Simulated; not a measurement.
Values are calculated unless marked as measured or tabulated.
The silver ion Ag2+, 45 electrons, occupied as [Ar] 3d10 4s2 4p5 4d9 5d1 (not the ground configuration). Level of theory: non-relativistic Kohn-Sham, HCTH/407, spin-polarised, spherical densities, point nucleus; open shells are filled with parallel spins first (spin-orbit coupling, left out, can overturn this in heavy ions); relativity is left out, which matters for an element this heavy (a radial shooting solver on a logarithmic mesh with Libxc functionals).

Unscreened Slater integrals over Kohn-Sham orbitals (hartree). They are taken over the spin-up orbitals.

integral,value
"F0(5d,5d)",0.20911
"F2(5d,5d)",0.11613
"F4(5d,5d)",0.078840
"F0(5d,4d)",0.26615
"F2(5d,4d)",0.045163
"F4(5d,4d)",0.017837
"G0(5d,4d)",0.010839
"G2(5d,4d)",0.012460
"G4(5d,4d)",0.0098702
"F0(5d,4p)",0.26945
"F2(5d,4p)",0.036753
"G1(5d,4p)",0.015953
"G3(5d,4p)",0.011487
"F0(5d,4s)",0.27045
"G2(5d,4s)",0.014434
"F0(4d,4d)",0.74734
"F2(4d,4d)",0.37737
"F4(4d,4d)",0.24862
"F0(4d,4p)",0.81605
"F2(4d,4p)",0.41129
"G1(4d,4p)",0.52157
"G3(4d,4p)",0.32105
"F0(4d,4s)",0.83602
"G2(4d,4s)",0.39368
"F0(4p,4p)",0.90720
"F2(4p,4p)",0.47762
"F0(4p,4s)",0.93474
"G1(4p,4s)",0.63940
"F0(4s,4s)",0.96523

Derived for the open shells (J is the average intra-shell exchange parameter used in DFT+U). 4p: J = F2/5 = 0.09552 hartree. 4d: Racah B = F2/49 - 5 F4/441 = 0.004883 hartree, C = 35 F4/441 = 0.01973 hartree, C/B = 4.04, F4/F2 = 0.659, J = (F2 + F4)/14 = 0.04471 hartree. 5d: Racah B = F2/49 - 5 F4/441 = 0.001476 hartree, C = 35 F4/441 = 0.006257 hartree, C/B = 4.24, F4/F2 = 0.679, J = (F2 + F4)/14 = 0.01393 hartree.

The calculation behind this needed 0.3 s (wall time) on one thread (processor not recorded).
